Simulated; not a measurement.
Species: Db37+. Configuration: [Kr] 4d10 4f14 5s2 5p(1/2: 1, 3/2: 4) 5d(3/2: 1, 5/2: 0) (not the ground configuration). Method: Dirac Kohn-Sham, relativistic LDA (MacDonald-Vosko exchange, VWN5 correlation), spin-unpolarised, spherical densities, finite nucleus; Fermi nuclear charge, rms radius 5.96 fm (estimated from 0.836 A^(1/3) + 0.57 fm); computed with a radial shooting solver on a logarithmic mesh with Libxc functionals.

X-ray form factor f0, the Fourier transform of the density (f0(0) = 68):

sin(theta)/lambda (1/angstrom),f0 (electrons)
0.05,67.896
0.1,67.585
0.15,67.072
0.2,66.366
0.25,65.480
0.3,64.427
0.4,61.890
0.5,58.906
0.6,55.631
0.8,48.793
1,42.295
1.25,35.320
1.5,29.723
2,21.795

Run time: the run behind this took 0.19 s of wall time on one thread (processor not recorded).
